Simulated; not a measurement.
Program: an electronic-structure code. Geometries: PBE0-D4/def2-TZVP. ΔE: electronic, gas phase. CCSD(T)/CBS adds triple-zeta CCSD(T) − MP2 to the extrapolated MP2 energy (def2 sets, frozen cores). Functionals use def2-TZVPP. B3LYP here is the variant with VWN-RPA as its local correlation; programs differ in this. Elements past krypton have def2 core potentials. For Te outer-core shells are correlated without core-valence functions, which leaves a few kJ/mol of doubt a bond. One conformer a species, not always the lowest.

Reaction (redistribution): `[SiH3]C[SiH2][TeH]` + `CBS` → `C[SiH2][TeH]` + `[SiH3]CBS`

**Question.** Is it downhill or uphill in electronic energy at CCSD(T)/CBS, and by how much? (Best estimate.)

**Answer.** Computed: Downhill: ΔE = -4.6 kJ/mol.

**Question.** What do these levels give: r2SCAN-D4, PBE0-D4, ωB97M-V, PBE, r2SCAN, PBE0, B3LYP, MP2/def2-TZVPP, CCSD/def2-TZVPP, HF/def2-QZVPP, SCS-MP2/def2-QZVPP, HF/CBS(def2)? (An estimate is asked.)

**Answer.** Computed: r2SCAN-D4 -7.3, PBE0-D4 -5.5, ωB97M-V -5.3, PBE -8.7, r2SCAN -7.9, PBE0 -7.7, B3LYP -9.5, MP2/def2-TZVPP -5.6, CCSD/def2-TZVPP -6.0, HF/def2-QZVPP -8.1, SCS-MP2/def2-QZVPP -5.4, HF/CBS(def2) -8.1 kJ/mol.

Largest T1 diagnostic among the species: 0.013.

The D4 term adds +4.0 kJ/mol with B3LYP and +2.2 kJ/mol with PBE0; it sums over pairs of atoms, weighted by their polarisabilities, and B3LYP, whose exchange is more repulsive, gets the larger term.

Wall-clock times of runs on species here (8 to 12 atoms): PBE0-D4/def2-TZVPP single point (4 runs), 2.2 to 8.5 s each; CCSD(T)/def2-TZVPP single point (4 runs), 24 s to 7.6 min each. They ran on 2 to 4 threads of AMD EPYC 7R13 or Arm Neoverse V1 (where recorded). Some hosts were shared with other jobs. The program was a development build.
